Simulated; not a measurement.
Values are calculated unless marked as measured or tabulated.
Correlation energies from several functionals, in hartree. Species: Sn4+ [Kr] 4d10; Pb4+ [Xe] 4f14 5d10. Code: a radial shooting solver on a logarithmic mesh with Libxc functionals. Model: non-relativistic Kohn-Sham, PBE, spin-polarised, spherical densities, point nucleus. Every spin shell is full or empty, so the densities are truly spherical. Functionals are evaluated on that one density, not self-consistently.

| functional | Sn4+ | Pb4+ |
|---|---|---|
| PW92 | -4.5805 | -8.3682 |
| VWN5 | -4.6009 | -8.4024 |
| PZ | -4.5787 | -8.3754 |
| Wigner | -2.4909 | -4.2572 |
| PBE | -2.5474 | -4.9276 |
| LYP | -2.4023 | -4.3245 |
| P86 | -2.8795 | -5.5260 |
| PW91 | -2.7555 | -5.2879 |
| OP (B88) | -2.3539 | -4.2623 |
| TPSS | -2.5493 | -4.9253 |
| revTPSS | -2.5757 | -4.9620 |
| SCAN | -2.5180 | -4.9286 |
| r2SCAN | -2.5316 | -4.9430 |
| B95 | -3.1235 | -6.1382 |
| Tao-Mo | -2.4625 | -4.8203 |

Timing: of two timed runs behind this, the shorter took 0.29 s of wall time and the longer 0.38 s, on one thread (processor not recorded).
